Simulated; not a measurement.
Geometry (Å), basis cc-pwCVTZ:
```xyz
5

B     -0.23858    -0.00199    -1.32852
H     -0.34039     1.05303    -1.89940
H     -0.34122    -1.05871    -1.89609
C      0.01328     0.00011     0.07392
O      0.22436     0.00187     1.24932
```

Output of a run of the program:

```
Functional definition: HF
integrals: 0.40 GiB planned
927 factors; integrals over basis functions are off by at most 1.2e-3 eV
mean field: 0.37 GiB planned
mean field evaluation 1: about -3768.5269 eV, gradient 2.9e1 eV
mean field evaluation 2: about -3768.5301 eV, gradient 2.9e1 eV
mean field evaluation 4: about -3771.1202 eV, gradient 3.1e0 eV
mean field evaluation 8: about -3771.1774 eV, gradient 5.7e-1 eV
mean field evaluation 16: about -3770.4177 eV, gradient 1.8e1 eV
mean field -3771.18040077 eV, -138.5883235303 hartree, gradient 9.3e-6 eV, S^2 0.000000; 0 other end points of the search recorded, 0 dependent functions left out
reference -3771.18040077 eV, -138.5883235303 hartree; 11, 11 occupied and 146, 146 virtual orbitals, 927 factors
second order -17.87520519 eV of doubles, -0.00000000 eV of singles
coupled cluster: 0.72 GiB planned
cycle   1  -17.80265166 eV  change    7.3e-2 eV  update   1.1e-1
cycle   2  -18.26213966 eV  change   -4.6e-1 eV  update   3.9e-2
cycle   3  -18.38580813 eV  change   -1.2e-1 eV  update   2.0e-2
cycle   4  -18.37135417 eV  change    1.4e-2 eV  update   5.2e-3
cycle   5  -18.36795390 eV  change    3.4e-3 eV  update   2.1e-3
cycle   6  -18.36899502 eV  change   -1.0e-3 eV  update   7.0e-4
cycle   7  -18.36863735 eV  change    3.6e-4 eV  update   2.5e-4
cycle   8  -18.36858151 eV  change    5.6e-5 eV  update   9.0e-5
cycle   9  -18.36858348 eV  change   -2.0e-6 eV  update   3.0e-5
cycle  10  -18.36858034 eV  change    3.1e-6 eV  update   1.4e-5
perturbative correction -0.75125924 eV, -0.0276082679 hartree
Total energy: -3790.30024034 eV, -139.2909646748 hartree
```

Task: Write an input that produces this run.

Result: One answer among several that fit: 
Input:
```yaml
crystal:
  periodic: [false, false, false]
  atoms:
    - {symbol: B, position_ang: [-0.23858232, -0.00199056, -1.32852059]}
    - {symbol: H, position_ang: [-0.34039407, 1.05302637, -1.89939799]}
    - {symbol: H, position_ang: [-0.34121778, -1.05871324, -1.89608599]}
    - {symbol: C, position_ang: [0.01327516, 0.00011076, 0.07392131]}
    - {symbol: O, position_ang: [0.22435906, 0.00187189, 1.24931988]}
basis:
  gaussian:
    orbitals: cc-pwCVTZ.json
total_charge: -1
magnetization: {spin_polarized: false}
correlation: {method: ccsd_t, frozen_orbitals: {B: 0, C: 0, H: 0, O: 0}}
```
A basis named .json is the Basis Set Exchange file of that set.
